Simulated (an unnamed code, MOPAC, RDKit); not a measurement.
Constitutional and geometric isomers with formula C3H8Si. Gas-phase values, no solvent. One relaxed conformer stands for each flexible species; it need not be the lowest. Strings in code marks are SMILES.

Quantity: electronic energy of isomers of C3H8Si relative to `C/C=C/[SiH3]`, in kcal/mol. The restricted reference of `CC(C)=[SiH2]` and `C/C=[SiH]\C` is unstable towards unrestricted orbitals. Semi-empirical values (MOPAC) are differences of heats of formation. Force-field values (RDKit) are differences of steric energies, which aren't made for comparing isomers with other bonds.

Level 1: frozen-core CCSD(T)/6-31g // PBE0-D3(BJ)/def2-TZVP (unnamed code)
Level 2: LDA/cc-pVTZ // PBE0-D3(BJ)/def2-TZVP (unnamed code)
Level 3: PM6 // PBE0-D3(BJ)/def2-TZVP (MOPAC)
Level 4: UFF, relaxed from the DFT geometry (RDKit)

| species | level 1 | level 2 | level 3 | level 4 |
|---|---|---|---|---|
| `C[C@@H]1C[SiH2]1` | 15.5 | 4.17 | 15.0 | 188.2 |
| `C/C=[SiH]\C` | 8.29 | 7.45 | 25.1 | -3.76 |
| `CC(C)=[SiH2]` | 13.6 | 14.3 | 35.5 | 0.46 |
